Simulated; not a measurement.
Reactions of C2H8FNSi, SMILES `CN[SiH](C)F`.

Calculated with an electronic-structure code (gas phase, PBE0-D4/def2-TZVP geometries, no zero-point term in ΔE). CCSD(T)/CBS adds triple-zeta CCSD(T) − MP2 to the extrapolated MP2 energy (def2 sets, frozen cores). This one scheme is used for every species, atoms too. DFT in def2-TZVPP. No spin–orbit coupling; open shells (•) take unrestricted orbitals. Spin–orbit coupling would lower the free atoms: a little for C, F, Si. Bonds to Br are less sure, by a few kJ/mol each and by 10 to 20 or more in all where they break to atoms, as the def2 sets lack core-valence functions. Scalar relativity is left out up to krypton. Each species was taken in one conformer, which may not be the lowest.

```
                                                         reaction  PBE-D4 (eV)  r2SCAN-D4 (eV)  PBE0-D4 (eV)  ωB97X-V (eV)
                     `CN[SiH](C)F` + HCl → `C[SiH](F)Cl` + CH₃NH₂        -0.41           -0.42         -0.41         -0.39
              `CN[SiH](C)F` + `C[Si]S` → `CN[SiH](C)S` + `C[Si]F`         0.48            0.51          0.48          0.42
                     `CN[SiH](C)F` + CH₃OH → `CN[SiH](F)OC` + CH₄        -1.09           -1.22         -1.13         -1.19
                                 `CN[SiH](C)F` → `CNC` + `F[SiH]`         3.55            3.87          3.73          3.72
                        `CN[SiH](C)F` + NH₃ → `CN[SiH](C)N` + H–F         0.98            1.05          0.97          1.04
                       `CN[SiH](C)F` + HBr → `CN[SiH](F)Br` + CH₄        -1.03           -1.08         -1.05         -1.04
`CN[SiH](C)F` + `N[SiH](Cl)Cl` → `C[SiH](F)N[SiH](Cl)Cl` + CH₃NH₂        -0.05           -0.06         -0.06         -0.05
                      `CN[SiH](C)F` → 2 C• + F• + 8 H• + N• + Si•        51.48           50.83         50.78         51.07
                        `CN[SiH](C)F` + H₂S → `CN[SiH](C)S` + H–F         0.85            0.98          0.86          1.01
                               `CN[SiH](C)F` → `C[SiH2]F` + `C=N`         2.05            2.12          2.19          2.11
```

Question: Give the CCSD(T)/CBS values in the same order. (Estimate.)

Answer: The calculation gave: -0.38, 0.46, -1.20, 3.68, 0.99, -1.07, -0.07, 50.97, 0.94, 2.04 eV.

Largest T1 diagnostic: 0.015, for `F[SiH]`.

Wall times of runs on species here (2 to 15 atoms): PBE0-D4/def2-TZVPP single point (22 runs), 0.15 to 8 s each on 2 to 4 threads, plus one NVIDIA H100 GPU for 2 of the runs; r2SCAN-D4/def2-TZVPP single point (22 runs), 0.45 to 12 s each on 2 to 4 threads, plus one NVIDIA H100 GPU for 2 of the runs; CCSD(T)/def2-TZVPP single point (22 runs), 0.25 s to 14 min each on 2 to 4 threads, plus one NVIDIA H100 GPU for 4 of the runs; PBE0-D4/def2-TZVP vibrational analysis (18 runs), 1.2 s to 4.4 min each on 2 to 4 threads. They ran on various AMD EPYC and Arm Neoverse processors (where recorded). Some hosts and some GPUs were shared with other jobs. The program was a development build.
